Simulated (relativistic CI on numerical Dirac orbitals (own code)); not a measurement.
What each ingredient does to the levels of Rf⁹⁷⁺

Base calculation: Dirac-Coulomb-Breit CI, separate exchange-only KLI orbitals for each configuration, a model potential for QED, unscaled Slater integrals.

CI space (outside the closed core 1s2): 2s²2p³, 2s2p⁴, 2p⁵, 2s²2p²3s, 2s²2p²3p, 2s²2p²3d, 2p⁴3s, 2p⁴3p, 2s2p³3s, 2p⁴3d, 2s2p³3p, 2s²2p²4s, 2s2p³3d, 2s²2p²4p, 2s²2p²4d, 2s²2p²4f, 2s²2p3s², 2s²2p3s3p, 2s²2p3s3d, 2s²2p²5s, 2s²2p3p², 2s²2p²5p, 2s²2p²5d, 2s²2p²5f, 2s²2p²5g, 2s²2p3p3d, 2s2p³4s, 2s2p²3s², 2s²2p3d², 2s2p³4p, 2s2p³4d, 2s2p²3s3p, 2s2p³4f, 2s2p²3s3d, 2s2p²3p², 2s2p²3p3d. Levels of other configurations are missing.

The lowest level and the first level of each name with at least 55 % of one term (blank where a level has no safe partner in the second run):

```csv
Level,Base (eV),Shift (eV)
2s²2p³ ²P°3/2,0.0,0.0
2s²2p³ ⁴S°3/2,7404.7,+0.2
2s²2p³ ²D°5/2,7420.9,+0.2
2s²2p³ ²P°1/2,7520.3,+0.2
2s2p⁴ ⁴P5/2,8015.5,+0.5
2s2p⁴ ²S1/2,8195.1,+0.5
2s2p⁴ ⁴P3/2,15484.8,+0.5
2s2p⁴ ²D5/2,15525.2,+0.5
2s2p⁴ ²D3/2,15656.3,+0.5
2s2p⁴ ²P1/2,15656.8,+0.5
2p⁵ ²P°3/2,16332.0,+1.2
2p⁵ ²P°1/2,23806.8,+0.9
2s²2p²3s ⁴P3/2,24272.7,-2.5
2s²2p²3s ²D5/2,24286.4,-2.4
2s²2p²3s ²P1/2,24288.9,-2.6
2s²2p²3s ²D3/2,24300.2,-2.5
2s²2p²3p ²F°7/2,26650.3,-1.8
2s²2p²3p ²D°5/2,26699.7,-1.7
2s²2p²3d ²G7/2,26807.8,-2.4
2s²2p²3d ⁴D1/2,26810.8,-2.5
```

At this charge energies of transitions that change n are usually good to better than 1 %, and those within a shell (Δn = 0) to a few per cent.

One thing was changed in a second run, which moved the levels as shown. Which?
A. QED terms removed
B. configuration mixing switched off
C. one mean potential for all configurations
D. Breit term removed

C. One mean potential for all configurations. One potential for all configurations removes the relaxation of the orbitals, which moves whole configurations and changes the integrals a little.

LS names give the leading component of a level, which can be under half, so a name can repeat, a term be missing and a line seem to break the LS rules.

Cost: of two timed runs behind this, the shorter took 1.6 s of wall time and the longer 2 s, on one thread (processor not recorded).
